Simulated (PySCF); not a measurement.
BCl2, SMILES [B+](Cl)Cl, charge +1. Heavy atoms are numbered as in [B+:1]([Cl:2])[Cl:3].

The structure is a stationary point at B3LYP-D3(BJ)/def2-TZVP.

The numbers are results of r2SCAN/def2-TZVPD in PySCF, not measurements.

Mulliken values depend strongly on the basis, most of all with diffuse functions as here. ESP charges are fitted to the potential on shells at 1.4 to 2.0 van der Waals radii. Atomic charges (e), one atom of each kind:

```tsv
atom	ESP fit	Mulliken	meta-Löwdin	IAO
B1	0.07	0.88	0.27	(withheld)
Cl2	0.47	0.06	0.37	(withheld)
```

Problem. Some entries are withheld; supply them. (An estimate is asked for; the answer gives what the named calculation found.)

Solution. 
- B1, IAO: 0.31
- Cl2, IAO: 0.34
